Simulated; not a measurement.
Exchange energies: the exact (Fock) value of the Kohn-Sham orbitals and density-functional approximations, in hartree. Species: Ga2+ [Ar] 3d10 4s1; Si4+ [Ne]; Hs2+ [Rn] 5f14 6d5 7s1. Calculated with a radial shooting solver on a logarithmic mesh with Libxc functionals: non-relativistic Kohn-Sham, exchange-only PBE, spin-polarised, spherical densities, point nucleus. Every spin shell is full or empty, so the densities are truly spherical. Functionals are evaluated on that one density, not self-consistently.

functional,Ga2+,Si4+,Hs2+
exact,-72.9498,-19.1602,-560.935
LDA,-68.792,-17.517,-542.28
PBE,-72.806,-19.027,-559.02
RPBE,-73.026,-19.156,-559.53
PW86,-73.208,-19.239,-558.14
SOGGA,-71.148,-18.426,-551.92
B86b,-73.173,-19.153,-560.71
EV93,-73.240,-19.436,-557.61
revTPSS,-72.550,-19.085,-555.94
Tao-Mo,-72.657,-19.137,-556.25
TASK,-71.174,-18.690,-551.88

Time and hardware: 3 timed runs behind this needed 0.06 to 0.24 s of wall time each, on one thread (processor not recorded).
